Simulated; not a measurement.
Start from `CB(F)[SiH2]O` and change one atom or group to get `BB(C)F`.

PBE0-D4/def2-TZVP geometries, multiplicity 1. Each molecule was computed in one conformer, which needn't be the lowest.

```json
{"property": "size of the dipole moment (ωB97M-V/def2-TZVPP) / D", "`CB(F)[SiH2]O`": "2.14"}
{"property": "HOMO energy (B3LYP/def2-TZVPP) / eV", "`CB(F)[SiH2]O`": "-7.36"}
{"property": "HOMO–LUMO gap (PBE/def2-TZVPP) / eV", "`CB(F)[SiH2]O`": "4.04"}
{"property": "size of the dipole moment (B3LYP/def2-TZVPP) / D", "`CB(F)[SiH2]O`": "2.13"}
{"property": "HOMO energy (ωB97M-V/def2-TZVPP) / eV", "`CB(F)[SiH2]O`": "-9.73"}
{"property": "HOMO–LUMO gap (ωB97M-V/def2-TZVPP) / eV", "`CB(F)[SiH2]O`": "10.54"}
```

Task: What does the change do to each property? (An estimate is asked.)

Result: The calculation gave: 
| property | `BB(C)F` | shift |
| --- | --- | --- |
| size of the dipole moment (ωB97M-V/def2-TZVPP) / D | 1.13 | -1.01 |
| HOMO energy (B3LYP/def2-TZVPP) / eV | -7.84 | -0.48 |
| HOMO–LUMO gap (PBE/def2-TZVPP) / eV | 3.59 | -0.45 |
| size of the dipole moment (B3LYP/def2-TZVPP) / D | 1.16 | -0.97 |
| HOMO energy (ωB97M-V/def2-TZVPP) / eV | -10.31 | -0.58 |
| HOMO–LUMO gap (ωB97M-V/def2-TZVPP) / eV | 10.30 | -0.24 |

With PBE0 the HOMO falls by 0.48 eV and the LUMO falls by 0.77 eV, so the gap narrows by about 0.29 eV. PBE moves the HOMO by -0.41 eV and ωB97M-V by -0.58 eV. Dipoles are sizes alone; their direction can turn.

B3LYP here is the variant with VWN-RPA as its local correlation; programs differ in this.

Positive LUMOs are unbound, so they and the gaps depend on the basis.

Wall times of runs on species here (9 to 11 atoms): PBE0-D4/def2-TZVPP single point (2 runs), 2 to 2.9 s each on 2 to 4 threads; B97M-V/def2-TZVPP single point, 5.5 s on 2 threads; wB97M-V/def2-TZVPP single point (2 runs), 7 to 10 s each on 2 to 4 threads; PBE0-D4/def2-TZVP relaxation (2 runs), 20 to 56 s each on 2 to 4 threads; PBE0-D4/def2-TZVP vibrational analysis, 75 s on 2 threads. They ran on AMD EPYC 7B13 or Arm Neoverse V2. The hosts were shared, so the times are rough. The program was a development build.
